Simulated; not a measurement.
Cl₂ (SMILES ClCl), singlet, at a GFN2-xTB geometry, atoms displaced at random by about 0.05 Å a coordinate.

The input:
Input:
```yaml
crystal:
  periodic: [false, false, false]
  atoms:
    - {symbol: Cl, position_ang: [-0.05524142, 0.01170909, -1.05831950]}
    - {symbol: Cl, position_ang: [-0.03218011, 0.00533073, 1.03086439]}
basis:
  gaussian:
    orbitals: def2-SVP
hamiltonian:
  xc: pbe0
relax: {}
```

**Question.** What does this run give for the number of basis functions and the total energy after relaxation?

**Answer.** 
The number of basis functions comes out as 36 and the total energy of the relaxed molecule is -919.7621 hartree. The dipole moment is zero by symmetry, as in any homonuclear diatomic.
